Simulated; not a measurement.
Values are calculated unless marked as measured or tabulated.
Trend from Ac+ to Lr+: ionisation energy by Delta-SCF between NIST ground configurations, and size. Level of theory: scalar-relativistic Kohn-Sham, PBE, spin-polarised, spherical densities, finite nucleus; open shells are filled with parallel spins first (spin-orbit coupling, left out, can overturn this in heavy ions); Fermi nuclear charge, rms radius of each element as measured or else 0.836 A^(1/3) + 0.57 fm (a radial shooting solver on a logarithmic mesh with Libxc functionals).

species,configuration,configuration of the ion,IE (eV),NIST (eV),kind,outermost,<r> outermost (bohr),r at 0.001 e/bohr^3 (bohr)
Ac+,[Rn] 7s2,[Rn] 7s1,11.752,11.75,semi-emp.,7s,3.94,5.14
Th+,[Rn] 6d1 7s2,[Rn] 5f1 6d1,11.679,12.1,exp.,7s,3.74,5.09
Pa+,[Rn] 5f2 7s2,[Rn] 5f2 6d1,12.592,11.9,semi-emp.,7s,3.79,5.03
U+,[Rn] 5f3 7s2,[Rn] 5f4,11.247,11.6,exp.,7s,3.73,4.98
Np+,[Rn] 5f4 6d1 7s1,[Rn] 5f5,10.040,11.5,semi-emp.,7s,3.64,4.70
Pu+,[Rn] 5f6 7s1,[Rn] 5f6,12.068,11.5,semi-emp.,7s,3.72,4.54
Am+,[Rn] 5f7 7s1,[Rn] 5f7,12.232,11.7,semi-emp.,7s,3.67,4.49
Cm+,[Rn] 5f7 7s2,[Rn] 5f8,11.972,12.4,semi-emp.,7s,3.54,4.81
Bk+,[Rn] 5f9 7s1,[Rn] 5f9,12.478,11.9,semi-emp.,7s,3.58,4.43
Cf+,[Rn] 5f10 7s1,[Rn] 5f10,12.596,12.0,semi-emp.,7s,3.55,4.40
Es+,[Rn] 5f11 7s1,[Rn] 5f11,12.715,12.2,semi-emp.,7s,3.51,4.37
Fm+,[Rn] 5f12 7s1,[Rn] 5f12,12.836,12.4,semi-emp.,7s,3.47,4.34
Md+,[Rn] 5f13 7s1,[Rn] 5f13,12.960,12.4,semi-emp.,7s,3.44,4.31
No+,[Rn] 5f14 7s1,[Rn] 5f14,13.087,12.93,theory,7s,3.40,4.28
Lr+,[Rn] 5f14 7s2,[Rn] 5f14 7s1,14.570,14.54,theory,7s,3.18,4.56

Reference values: NIST Atomic Spectra Database (exp. = measured, semi-emp. = semi-empirical, theory = theoretical value adopted there). Open shells are spherical and high-spin; term and fine-structure splittings are not resolved. Spin-orbit splitting is averaged out at the scalar-relativistic level.

Cost: 30 timed runs behind this needed 0.28 to 0.5 s of wall time each (median 0.31 s), on one thread (processor not recorded).
